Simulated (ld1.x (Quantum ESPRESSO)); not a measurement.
PBE PAW dataset for Cf, scalar-relativistic all-electron reference.

ld1.x (Quantum ESPRESSO) 7.5 was run on this input:

```
&input
   title='Cf', zed=98., rel=1, dft='PBE', iswitch=3,
   config='[Rn] 5f10 6d0 7s1.5 7p0',
   nld=4, rlderiv=3.60, eminld=-6.0, emaxld=5.0, deld=0.02
 /
 &inputp
   pseudotype=3, lpaw=.true., tm=.true., lloc=-1, rcloc=1.55,
   nlcc=.false.,
   which_augfun='BESSEL', rmatch_augfun=1.30,
   file_pseudopw='Cf.UPF', file_wfcaegen='ae.wfc', file_wfcncgen='nc.wfc', file_beta='beta', file_chi='chi', file_wfcusgen='us.wfc'
 /
8
6S  1  0   2.00   0.00  1.65  1.80  0.0
7S  2  0   1.50   0.00  1.65  1.80  0.0
6P  2  1   6.00   0.00  2.60  2.95  0.0
7P  3  1   0.00   0.00  2.60  2.95  0.0
6D  3  2   0.00   0.00  2.80  3.30  0.0
6D  3  2   0.00   0.20  2.80  3.30  0.0
5F  4  3  10.00   0.00  1.20  1.50  0.0
5F  4  3   0.00   1.90  1.20  1.50  0.0
 &test
   configts(1)='5f10 6s2 6p6 6d0 7s1.5 7p0'
 /
```

Command:

```bash
ld1.x < Cf.in > Cf.out
```

Output (shortened: banner, matrices, multipoles, cross overlaps and the repeated all-electron block are left out):

```
Program LD1 v.7.5
     --------------------------- All-electron run ----------------------------

     Cf
     scalar relativistic calculation

     atomic number is 98.00
     dft =PBE   lsd =0 sic =0 latt =0  beta=0.20 tr2=1.0E-14
     Exchange-correlation= PBE
                           (   1   4   3   4   0   0   0)
     mesh =1297 r(mesh) = 100.99111 a.u. xmin = -7.00 dx = 0.01250
     1 Ry =  13.60569312 eV, c = 137.03599908

     n l     nl                  e(Ry)          e(Ha)          e(eV)
     1 0     1S 1( 2.00)     -9984.0078     -4992.0039   -135839.3456
     2 0     2S 1( 2.00)     -1913.4812      -956.7406    -26034.2387
     2 1     2P 1( 6.00)     -1548.5511      -774.2756    -21069.1117
     3 0     3S 1( 2.00)      -492.8395      -246.4197     -6705.4229
     3 1     3P 1( 6.00)      -393.1439      -196.5719     -5348.9947
     4 0     4S 1( 2.00)      -130.2243       -65.1122     -1771.7922
     4 1     4P 1( 6.00)       -97.7883       -48.8942     -1330.4778
     3 2     3D 1(10.00)      -315.6857      -157.8429     -4295.1231
     5 0     5S 1( 2.00)       -29.8131       -14.9066      -405.6281
     5 1     5P 1( 6.00)       -19.5026        -9.7513      -265.3461
     4 2     4D 1(10.00)       -68.2959       -34.1480      -929.2131
     6 0     6S 1( 2.00)        -4.3719        -2.1859       -59.4827
     5 2     5D 1(10.00)        -9.5249        -4.7624      -129.5928
     4 3     4F 1(14.00)       -38.0911       -19.0455      -518.2555
     6 1     6P 1( 6.00)        -2.0083        -1.0042       -27.3249
     5 3     5F 1(10.00)        -0.5314        -0.2657        -7.2295
     6 2     6D 1( 0.00)        -0.2534        -0.1267        -3.4473
     7 0     7S 1( 1.50)        -0.4827        -0.2413        -6.5670
     7 1     7P 1( 0.00)        -0.2119        -0.1060        -2.8836

     final scf error:  6.7E-15 reached in  31 iterations

     Etot =  -65891.299628 Ry,  -32945.649814 Ha, -896496.802219 eV

     Ekin =   80038.315597 Ry,   40019.157799 Ha, 1088976.760097 eV
     Encl = -169138.625258 Ry,  -84569.312629 Ha,-2301248.230504 eV
     Eh   =   24269.457213 Ry,   12134.728606 Ha,  330202.787097 eV
     Exc  =   -1060.447180 Ry,    -530.223590 Ha,  -14428.118909 eV

     normalization and overlap integrals

     s(1S/1S) =  1.000000  <r> =   0.0124  <r2> =    0.0002  r(max) =   0.0072
     s(2S/2S) =  1.000000  <r> =   0.0519  <r2> =    0.0032  r(max) =   0.0435
     s(2P/2P) =  1.000000  <r> =   0.0494  <r2> =    0.0030  r(max) =   0.0379
     s(3S/3S) =  1.000000  <r> =   0.1341  <r2> =    0.0206  r(max) =   0.1243
     s(3P/3P) =  1.000000  <r> =   0.1401  <r2> =    0.0228  r(max) =   0.1291
     s(4S/4S) =  1.000000  <r> =   0.2886  <r2> =    0.0939  r(max) =   0.2767
     s(4P/4P) =  1.000000  <r> =   0.3140  <r2> =    0.1119  r(max) =   0.2982
     s(3D/3D) =  1.000000  <r> =   0.1278  <r2> =    0.0191  r(max) =   0.1057
     s(5S/5S) =  1.000000  <r> =   0.5887  <r2> =    0.3874  r(max) =   0.5641
     s(5P/5P) =  1.000000  <r> =   0.6671  <r2> =    0.4994  r(max) =   0.6313
     s(4D/4D) =  1.000000  <r> =   0.3247  <r2> =    0.1211  r(max) =   0.3020
     s(6S/6S) =  1.000000  <r> =   1.3012  <r2> =    1.8939  r(max) =   1.1794
     s(5D/5D) =  1.000000  <r> =   0.7732  <r2> =    0.6789  r(max) =   0.7065
     s(4F/4F) =  1.000000  <r> =   0.3156  <r2> =    0.1159  r(max) =   0.2567
     s(6P/6P) =  1.000000  <r> =   1.6578  <r2> =    3.1072  r(max) =   1.4406
     s(5F/5F) =  1.000000  <r> =   1.1981  <r2> =    1.8116  r(max) =   0.8737
     s(6D/6D) =  1.000000  <r> =   3.3471  <r2> =   13.6950  r(max) =   2.3164
     s(7S/7S) =  1.000000  <r> =   3.7410  <r2> =   15.8254  r(max) =   3.2060
     s(7P/7P) =  1.000000  <r> =   5.5109  <r2> =   34.4410  r(max) =   4.6647

     ------------------------ End of All-electron run ------------------------

     --------------------- Generating PAW atomic setup --------------------

      Generating local potential from pseudized AE potential:
      Matching radius rcloc =   1.5500

      Local pseudo, rcloc= 1.553 Estimated cut-off energy=    10.41 Ry

      Computing core charge for PAW:

       r > 0.87 : true rho core
       r < 0.87 : rho core = a sin(br)/r    a=  46.76  b=   2.98

      Integrated core pseudo-charge :  18.83
      Wfc-us  6S rcutus= 1.804  Estimated cut-off energy=    16.42 Ry
      Wfc-us  7S rcutus= 1.804  Estimated cut-off energy=    30.85 Ry
      Wfc-us  6P rcutus= 2.974  Estimated cut-off energy=     9.90 Ry
      Wfc-us  7P rcutus= 2.974  Estimated cut-off energy=    18.53 Ry
      Wfc-us  6D rcutus= 3.287  Estimated cut-off energy=    10.53 Ry
      Wfc-us  6D rcutus= 3.287  Estimated cut-off energy=    13.10 Ry
      Wfc-us  5F rcutus= 1.514  Estimated cut-off energy=    69.17 Ry
      Wfc-us  5F rcutus= 1.514  Estimated cut-off energy=   106.17 Ry

     Required augmentation: BESSEL   radius:    1.300000
     Suggested rho cutoff for augmentation:  90.99 Ry

     Estimated PAW energy =-1274.384375 Ryd

     ------------------- End of pseudopotential generation -------------------

     Computing logarithmic derivative in   3.61034
     Computing logarithmic derivative in   3.61034
     Computing the partial wave expansion
     R is outside the sphere for l=    0 j= 0.00
     R is outside the sphere for l=    0 j= 0.00
     R is outside the sphere for l=    1 j= 0.00
     R is outside the sphere for l=    1 j= 0.00
     R is outside the sphere for l=    2 j= 0.00
     R is outside the sphere for l=    2 j= 0.00
     R is outside the sphere for l=    3 j= 0.00
     R is outside the sphere for l=    3 j= 0.00

     ---------------------- Testing the pseudopotential ----------------------

     Cf
     scalar relativistic calculation

     atomic number is 98.00   valence charge is 20.00
     dft = SLA  PW   PBX  PBC   lsd =0 sic =0 latt =0  beta=0.20 tr2=1.0E-14
     mesh =1297 r(mesh) = 100.99111 xmin = -7.00 dx = 0.01250

     n l     nl             e AE (Ry)        e PS (Ry)    De AE-PS (Ry)
     4 3     5F   1(10.00)       -0.53136       -0.53144        0.00008
     1 0     6S   1( 2.00)       -4.37189       -4.37199        0.00009
     2 1     6P   1( 6.00)       -2.00834       -2.00836        0.00002
     3 2     6D   1( 0.00)       -0.25337       -0.25336       -0.00001
     2 0     7S   1( 1.50)       -0.48266       -0.48264       -0.00002
     3 1     7P   1( 0.00)       -0.21194       -0.21196        0.00002

     eps = 6.6E-16  iter = 17

     Etot =  -65891.299628 Ry,  -32945.649814 Ha, -896496.802219 eV
     Etotps = -1274.384359 Ry,    -637.192179 Ha,  -17338.882507 eV

     Ekin =     511.603419 Ry,     255.801709 Ha,    6960.719119 eV
     Encl =    -958.407571 Ry,    -479.203786 Ha,  -13039.799305 eV
     Ehrt =     232.866503 Ry,     116.433252 Ha,    3168.310179 eV
     Ecxc =   -1060.446709 Ry,    -530.223355 Ha,  -14428.112501 eV

     ---------------------- End of pseudopotential test ----------------------
```

The ghost test of this file was not conclusive. Its overlap operator is not positive definite in a basis up to 400 Ry (lowest eigenvalue p -0.47), so the file is unfit for use: the generalised eigenproblem breaks down once the basis is large enough, and its test numbers describe a broken file.

Generation and configuration tests took about 4.1 s on one core of a shared server CPU.
